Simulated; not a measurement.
Values are calculated unless marked as measured or tabulated.
Gd2+, 62 electrons, occupied as [Xe] 4f7 5d1. Level of theory: scalar-relativistic Kohn-Sham, PBE, spin-polarised, spherical densities, finite nucleus; open shells are filled with parallel spins first (spin-orbit coupling, left out, can overturn this in heavy ions); Fermi nuclear charge, rms radius 5.1569 fm (a radial shooting solver on a logarithmic mesh with Libxc functionals).

Normalised radial functions P(r) = r R(r), r in bohr:

| r | 5s up | 4f down |
|---|---|---|
| 0.002542 | 0.0896 | 0.0000 |
| 0.003947 | 0.1190 | 0.0000 |
| 0.006129 | 0.1479 | 0.0000 |
| 0.009517 | 0.1632 | 0.0000 |
| 0.01478 | 0.1404 | 0.0001 |
| 0.02294 | 0.0491 | 0.0006 |
| 0.03562 | -0.1134 | 0.0030 |
| 0.05576 | -0.2538 | 0.0132 |
| 0.08658 | -0.1540 | 0.0505 |
| 0.1344 | 0.2246 | 0.1617 |
| 0.2087 | 0.3341 | 0.4118 |
| 0.3241 | -0.2655 | 0.7824 |
| 0.5032 | -0.4879 | 1.0512 |
| 0.7814 | 0.4524 | 0.9713 |
| 1.213 | 1.0309 | 0.6474 |
| 1.884 | 0.5691 | 0.3213 |
| 2.925 | 0.1072 | 0.1123 |
| 4.578 | 0.0049 | 0.0218 |
| 7.108 | 0.0000 | 0.0017 |

5s up: eigenvalue -64.750 eV, 4 radial nodes at r = 0.0266, 0.106, 0.276, 0.654 bohr, <r> = 1.33 bohr, 90 % of the charge inside 1.91 bohr. 4f down (empty): eigenvalue -18.820 eV, 0 radial nodes, <r> = 0.893 bohr, 90 % of the charge inside 1.55 bohr.

Cost: the run behind this took 0.26 s of wall time on one thread of Arm Neoverse V2. The host was shared with other jobs.
